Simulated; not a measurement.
Reactions of CH$_{2}$OSe (`O=C[SeH]`).

Isolated molecules relaxed with PBE0-D4/def2-TZVP; ΔE leaves out vibrations. CCSD(T)/CBS is the MP2 limit (def2-TZVPP, def2-QZVPP) plus CCSD(T) − MP2 in def2-TZVPP, frozen cores. This one scheme is used for every species. For Se outer-core shells are correlated without core-valence functions, which leaves a few kJ/mol of doubt a bond. Scalar relativity is left out up to krypton. One conformer a species, not always the lowest.

(1) Order these by ΔE at CCSD(T)/CBS, lowest first. (Best estimate.)
A. `O=C[SeH]` + `N#CC(O)(F)[SiH3]` → `OC(F)([SiH3])[SeH]` + `N#CC=O`
B. `O=C[SeH]` + `CC[SiH2]C` → `C[SiH2][Se]C=O` + ethane
C. `O=C[SeH]` + `[SiH3]Cl` → `Cl[SiH2][SeH]` + `C=O`
D. `O=C[SeH]` + `NC1(F)C=N1` → `FC1([SeH])C=N1` + `NC=O`
E. `O=C[SeH]` + `[SiH3]CS` → `O=C[SiH2]CS` + H₂Se

Largest T1 diagnostic: 0.016, for `NC=O`.

Results:

(1) B (-18.2 kcal/mol), C (-14.9 kcal/mol), D (-7.2 kcal/mol), E (+2.7 kcal/mol), A (+9.1 kcal/mol).

Wall-clock times of runs on species here: PBE0-D4/def2-TZVP vibrational analysis (14 runs), 4 s to 3.1 min each. They ran on 2 to 4 threads of various AMD EPYC, Arm Neoverse and Intel Xeon processors (where recorded). Some shared hosts; development build.
